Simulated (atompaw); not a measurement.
## ruthenium: PAW (atompaw) pseudisation with PBE, scalar-relativistic reference atom.

* Element: ruthenium (Ru)
* Generator: atompaw 4.2.0.5
* Type: PAW
* Functional: PBE
* Relativity: scalar-relativistic
* Frozen core: [Ar] 3d10 4s2
* Valence charge: 14
* Reference configuration: 4p6 4d7 5s1 5p0
* Partial waves: 5s (bound): rc 2.05 bohr; 5s channel at 3.75 Ry: rc 2.05 bohr; 4p (bound): rc 1.45 bohr; 5p (bound, empty): rc 1.75 bohr; 4d (bound): rc 2.05 bohr; 4d channel at 0.2 Ry: rc 1.65 bohr
* Local potential: vpsmatchnc scheme with l = 3 at 0 Ry, radius 1.40 bohr
* Core correction: smooth core density matched at 1.10 bohr
* Augmentation charge: besselshape compensation charge, radius 1.95 bohr; PAW radius 2.05 bohr; waves and projectors: custom polynom vanderbiltortho

All-electron outer shells of the reference configuration (PBE, scalar-relativistic, ld1.x):

```json
{"shell": "3d", "level (eV)": "-273.12", "outermost node (bohr)": "–", "outermost maximum (bohr)": "0.30"}
{"shell": "4s", "level (eV)": "-76.37", "outermost node (bohr)": "0.48", "outermost maximum (bohr)": "0.92"}
{"shell": "4p", "level (eV)": "-46.42", "outermost node (bohr)": "0.49", "outermost maximum (bohr)": "0.98"}
{"shell": "4d", "level (eV)": "-5.20", "outermost node (bohr)": "0.48", "outermost maximum (bohr)": "1.21"}
{"shell": "5s", "level (eV)": "-4.24", "outermost node (bohr)": "1.24", "outermost maximum (bohr)": "2.73"}
{"shell": "5p", "level (eV)": "-0.91", "outermost node (bohr)": "1.41", "outermost maximum (bohr)": "3.97"}
```

Does this generation succeed?

No. atompaw 4.2.0.5 stopped with "atompaw: The overlap operator has at least one negative eigenvalue!": the overlap operator built from these waves and projectors is not positive definite.

Cost: the atompaw run behind this lasted 4.7 s of wall time on one thread (processor not recorded).
